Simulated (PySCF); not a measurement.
Isomers of C6H7FSi, mass 126.030 u with the commonest isotopes. Computed with CAM-B3LYP/def2-SVPD in PySCF (dipole) on a GFN2-xTB geometry, gas phase. One conformer each, none proved a minimum here; rigid rotors.

Task: Order these by rotational constant A, largest first.
A. `[CH2:1]=[CH:2][Si@@H:3]1[CH:4]=[CH:5][C:6]([F:7])=[CH:8]1` with C1–C2–Si3–C4 93°
B. `C#CC1=CC[SiH2][C@@H]1F`
C. `[CH2:1]=[CH:2][C:3]1=[CH:4][Si@H:5]([F:6])[CH:7]=[CH:8]1` with C1–C2–C3–C4 179°
D. `[CH:1]#[C:2]/[CH:3]=[C:4]([F:5])\[CH:6]=[CH:7]/[SiH3:8]` with C3–C4–C6–C7 180°
E. `[CH:1]#[C:2]/[CH:3]=[C:4]([F:5])/[CH:6]=[CH:7]/[SiH3:8]` with C3–C4–C6–C7 180°
F. `FC=C1C=C[SiH2]C=C1`
G. `[F:1][CH2:2][SiH2:3][C:4]#[C:5][C:6]1=[CH:7][CH2:8]1` with F1–C2–Si3–C4 178°

Result: E (8191 MHz), G (6449 MHz), D (4803 MHz), C (4699 MHz), F (4075 MHz), A (3183 MHz), B (3006 MHz).

Task: Order these by dipole moment, smallest first.
A. `[CH2:1]=[CH:2][Si@@H:3]1[CH:4]=[CH:5][C:6]([F:7])=[CH:8]1` with C1–C2–Si3–C4 93°
B. `[CH2:1]=[CH:2][C:3]1=[CH:4][Si@H:5]([F:6])[CH:7]=[CH:8]1` with C1–C2–C3–C4 179°
C. `[CH:1]#[C:2]/[CH:3]=[C:4]([F:5])\[CH:6]=[CH:7]/[SiH3:8]` with C3–C4–C6–C7 180°
D. `C1C(=CF)C=C[SiH2]C=1`
E. `[F:1][CH2:2][SiH2:3][C:4]#[C:5][C:6]1=[CH:7][CH2:8]1` with F1–C2–Si3–C4 178°
F. `[CH:1]#[C:2]/[CH:3]=[C:4]([F:5])/[CH:6]=[CH:7]\[SiH3:8]` with C3–C4–C6–C7 180°

Result: D (1.02 D), C (1.39 D), F (1.68 D), A (1.95 D), B (2.20 D), E (2.47 D).

Task: Order these by rotational constant B, largest first.
A. `C#CC1=CC[SiH2][C@@H]1F`
B. `[F:1][CH2:2][SiH2:3][C:4]#[C:5][C:6]1=[CH:7][CH2:8]1` with F1–C2–Si3–C4 178°
C. `[CH2:1]=[CH:2][C:3]1=[CH:4][Si@H:5]([F:6])[CH:7]=[CH:8]1` with C1–C2–C3–C4 179°
D. `[CH:1]#[C:2]/[CH:3]=[C:4]([F:5])/[CH:6]=[CH:7]/[SiH3:8]` with C3–C4–C6–C7 180°
E. `[CH:1]#[C:2]/[CH:3]=[C:4]([F:5])\[CH:6]=[CH:7]/[SiH3:8]` with C3–C4–C6–C7 180°
F. `C1[SiH2]C=CC(C=1)=CF`
G. `[CH2:1]=[CH:2][Si@@H:3]1[CH:4]=[CH:5][C:6]([F:7])=[CH:8]1` with C1–C2–Si3–C4 93°

Result: A (1333 MHz), G (1143 MHz), F (1080 MHz), C (985.8 MHz), E (820.6 MHz), D (587.1 MHz), B (503.3 MHz).

```csv
SMILES,point group,Ia (u·Å²),Ib (u·Å²),Ic (u·Å²),κ,μa (D),μb (D),μc (D)
FC[SiH2]C#CC1=CC1,C1,78.37,1004.12,1034.23,-1.00,2.43,0.33,0.33
C=CC1=C[Si@H](F)C=C1,C1,107.54,512.68,578.60,-0.94,1.91,0.48,0.99
C=C[Si@@H]1C=CC(F)=C1,C1,158.78,442.11,510.79,-0.86,1.78,0.72,0.34
C#CC1=CC[SiH2][C@@H]1F,C1,168.10,379.01,513.16,-0.66,1.32,2.00,0.82
C#CC1=C[C@@H](F)[SiH2]C1,C1,156.74,444.75,573.56,-0.78,1.04,1.59,0.95
C#C/C=C(F)\C=C/[SiH3],Cs,105.22,615.85,715.16,-0.94,0.88,1.07,0.00
FC=C1C=C[SiH2]C=C1,Cs,124.03,467.80,586.01,-0.86,0.15,1.01,0.00
C#C/C=C(F)/C=C/[SiH3],Cs,61.70,860.87,916.78,-0.99,0.60,1.18,0.00
C#C/C=C(F)/C=C\[SiH3],Cs,106.78,609.03,709.88,-0.94,0.17,1.67,0.00
```

Cost: 9 timed runs behind this (TDDFT CAM-B3LYP/def2-SVPD; inputs of 15 atoms) took 61 s to 1.7 min of wall time each (median 87 s), on one thread of Arm Neoverse N1 or Arm Neoverse V1. The hosts were shared with other jobs, which can slow a run.
